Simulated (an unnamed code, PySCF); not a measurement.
C₄H₄Cl₂, SMILES C(Cl)(=C)/C=C\Cl. Atoms are numbered in the order given.

```xyz
10

C     -2.4421    -0.8416    -0.4432
C     -1.2022    -0.3949    -0.2044
Cl    -0.9981     1.1221     0.6155
C     -0.0146    -1.1575    -0.6181
C      1.2999    -0.9312    -0.5064
Cl     2.0952     0.4182     0.2057
H     -3.3188    -0.2700    -0.1328
H     -2.5919    -1.7943    -0.9575
H     -0.2684    -2.0982    -1.1178
H      2.0054    -1.6660    -0.9023
```

Geometry: ωB97X-D3(BJ)/def2-SVP. The structure was generated by enumeration; whether it is a known compound was not checked. One conformer was computed; it need not be the lowest.

Two levels are set side by side: PBE-D3(BJ)/def2-SVP (unnamed code) and ωB97X-D3(BJ)/def2-SVP (PySCF). Each level has its own optimised geometry; the coordinates shown are those of the second. Frequencies come from the Hessian of PySCF at each geometry. Differences are taken from unrounded values.

| quantity | ωB97X-D3(BJ) |
|---|---|
| mean bond length (Å) | 1.331 |
| bond C1–C2 (Å) | 1.339 |
| bond C2–Cl3 (Å) | 1.736 |
| bond C2–C4 (Å) | 1.471 |
| bond C4–C5 (Å) | 1.339 |
| bond C5–Cl6 (Å) | 1.721 |
| bond C1–H7 (Å) | 1.092 |
| bond C1–H8 (Å) | 1.093 |
| bond C4–H9 (Å) | 1.095 |
| bond C5–H10 (Å) | 1.093 |
| highest harmonic wavenumber (cm⁻¹) | 3301 |
| mean harmonic wavenumber (cm⁻¹) | 1249 |
| zero-point energy (kcal/mol) | 42.85 |

Q: What does PBE-D3(BJ) give, and how far is it from ωB97X-D3(BJ)? (Estimate from the structure and the level; the computed values follow.)

A: 
```
quantity                            PBE-D3(BJ)  PBE-D3(BJ) minus ωB97X-D3(BJ)
----------------------------------  ----------  -----------------------------
mean bond length (Å)                     1.339                          0.008
bond C1–C2 (Å)                           1.356                          0.017
bond C2–Cl3 (Å)                          1.751                          0.014
bond C2–C4 (Å)                           1.457                         -0.013
bond C4–C5 (Å)                           1.355                          0.017
bond C5–Cl6 (Å)                          1.726                          0.006
bond C1–H7 (Å)                           1.098                          0.006
bond C1–H8 (Å)                           1.100                          0.007
bond C4–H9 (Å)                           1.103                          0.008
bond C5–H10 (Å)                          1.100                          0.008
highest harmonic wavenumber (cm⁻¹)        3208                            -93
mean harmonic wavenumber (cm⁻¹)           1193                            -56
zero-point energy (kcal/mol)             40.92                          -1.93
```

GGA bonds tend to be longer and softer than those of functionals with exact exchange. Differences between two approximate levels are no errors against the true value.
